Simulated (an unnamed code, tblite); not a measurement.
Species of one formula, C$_{3}$H$_{8}$Cl$_{3}$NSi (singlet), each relaxed with PBE-D4/def2-SVP in the unnamed code.

The xTB rows come from tblite. Correlated methods freeze 24 core orbitals.

Other spin states weren't relaxed.

A: SiCl3(NHiPr) (C₃H₈Cl₃NSi)

B: Si(NMeEt)Cl3 (C₃H₈Cl₃NSi)

Problem. Estimate their order by electronic energy at RPA@PBE/def2-TZVP, counted from the lowest.

Solution. A (0.0) < B (33.0), in kJ/mol.

Problem. Do the other levels pick the same lowest one?

Solution. All that were run do. Energies above each level's lowest (kJ/mol):

```csv
level,A,B
GFN1-xTB,0.0,65.8
GFN2-xTB,0.0,9.2
HF/STO-3G,0.0,12.4
HF/def2-TZVP,0.0,36.6
PBE-D4/def2-SVP,0.0,29.5
PBE-D4/def2-TZVP,0.0,32.6
revPBE-D4/def2-TZVP,0.0,32.4
r2SCAN-D4/def2-TZVP,0.0,37.1
r2SCANh-D4/def2-TZVP,0.0,37.5
PBE0-D4/def2-SVP,0.0,31.7
PBE0-D4/def2-TZVP,0.0,35.1
CAM-B3LYP-D4/def2-TZVP,0.0,34.4
RPA@PBE/def2-TZVP,0.0,33.0
MP2/def2-TZVP,0.0,36.2
```
Point groups (tolerance 0.1 Å): A not assigned, B not assigned.

The unnamed code was a development build.
